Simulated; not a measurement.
Start from `C/C(O)=C/N` and change one atom or group to get `C/C(O)=C/Br`.

PBE0-D4/def2-TZVP geometries, multiplicity 1. Each molecule was computed in one conformer, which needn't be the lowest.

Scalar relativity is left out up to krypton. Spin–orbit coupling is left out; it splits and shifts lone-pair levels of the heavy atoms by tenths of an eV.

| property | `C/C(O)=C/N` |
| --- | --- |
| size of the dipole moment (PBE/def2-TZVPP) / D | 1.89 |
| HOMO–LUMO gap (PBE/def2-TZVPP) / eV | 5.18 |
| zero-point energy (PBE0-D4/def2-TZVP) / kJ/mol | 270.6 |
| HOMO energy (PBE/def2-TZVPP) / eV | -5.00 |
| LUMO energy (B3LYP/def2-TZVPP) / eV | 0.63 |
| size of the dipole moment (ωB97M-V/def2-TZVPP) / D | 1.96 |

Task: Give the same properties after the change, and the shifts. (An estimate is asked.)

Result: The calculation gave: 
```csv
property,`C/C(O)=C/Br`,shift
size of the dipole moment (PBE/def2-TZVPP) / D,1.13,-0.76
HOMO–LUMO gap (PBE/def2-TZVPP) / eV,4.70,-0.48
zero-point energy (PBE0-D4/def2-TZVP) / kJ/mol,199.0,-71.6
HOMO energy (PBE/def2-TZVPP) / eV,-5.39,-0.39
LUMO energy (B3LYP/def2-TZVPP) / eV,0.08,-0.55
size of the dipole moment (ωB97M-V/def2-TZVPP) / D,1.25,-0.71
```

With PBE0 the HOMO falls by 0.37 eV and the LUMO falls by 0.64 eV, so the gap narrows by about 0.27 eV. PBE moves the HOMO by -0.39 eV and ωB97M-V by -0.31 eV. The zero-point energy changes by -71.6 kJ/mol with -6 modes. Dipoles are sizes alone; their direction can turn.

Positive LUMOs are unbound, so they and the gaps depend on the basis.

B3LYP here is the variant with VWN-RPA as its local correlation; programs differ in this.

Wall times of runs on species here (10 to 12 atoms): PBE0-D4/def2-TZVPP single point (2 runs), 2.5 to 3.4 s each; B97M-V/def2-TZVPP single point (2 runs), 6.5 to 10 s each; wB97M-V/def2-TZVPP single point (2 runs), 7.5 to 12 s each; PBE0-D4/def2-TZVP relaxation (2 runs), 20 to 26 s each; PBE0-D4/def2-TZVP vibrational analysis (2 runs), 2.1 to 3.1 min each. They ran on 4 threads of AMD EPYC 7B13 or Arm Neoverse V1. The hosts were shared with other jobs. The program was a development build.
